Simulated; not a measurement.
Dispersion coefficients C6 (hartree bohr^6) between ground-configuration atoms and ions, from the Casimir-Polder integral (3/pi) of alpha_A(iw) alpha_B(iw). All-electron calculation, scalar-relativistic Kohn-Sham, PBE, spin-unpolarised, spherical densities, finite nucleus; Fermi nuclear charge, rms radius of each element as measured or else 0.836 A^(1/3) + 0.57 fm. Program: a radial shooting solver on a logarithmic mesh with Libxc functionals. Response by self-consistent Sternheimer equations with the Hartree and adiabatic LDA kernel, the relativistic mass of each level held fixed and spin-orbit coupling left out. For heavy and open-shell atoms this level of theory can miss by tens of per cent.

| C6 | Sn3+ | Dy | Ru | Fe | Nd+ | Ti2+ | Br3+ | Er+ |
|---|---|---|---|---|---|---|---|---|
| Sn3+ | 34.85 |  |  |  |  |  |  |  |
| Dy | 220.0 | 2293 |  |  |  |  |  |  |
| Ru | 129.3 | 1143 | 602.0 |  |  |  |  |  |
| Fe | 114.2 | 1038 | 543.8 | 493.5 |  |  |  |  |
| Nd+ | 141.4 | 1368 | 696.1 | 629.0 | 823.7 |  |  |  |
| Ti2+ | 24.07 | 147.8 | 87.75 | 77.15 | 95.62 | 16.69 |  |  |
| Br3+ | 27.97 | 167.5 | 101.0 | 88.82 | 108.9 | 19.42 | 22.79 |  |
| Er+ | 113.0 | 1039 | 538.3 | 486.4 | 629.3 | 76.53 | 87.48 | 484.2 |

Static polarisabilities (bohr^3): Sn3+ ([Kr] 4d10 5s1) 8.546, Dy ([Xe] 4f10 6s2) 154.3, Ru ([Kr] 4d7 5s1) 63.51, Fe ([Ar] 3d6 4s2) 56.03, Nd+ ([Xe] 4f4 6s1) 89.00, Ti2+ ([Ar] 3d2) 5.662, Br3+ ([Ar] 3d10 4s2 4p2) 5.981, Er+ ([Xe] 4f12 6s1) 61.08. The combination rule 2 Ca Cb / ((alpha_b/alpha_a) Ca + (alpha_a/alpha_b) Cb) gives 84.50 for Fe-Br3+, against 88.82 from the integral.

Timing: 8 timed runs behind this took 0.48 to 4.8 s of wall time each (median 0.83 s), on one thread (processor not recorded).
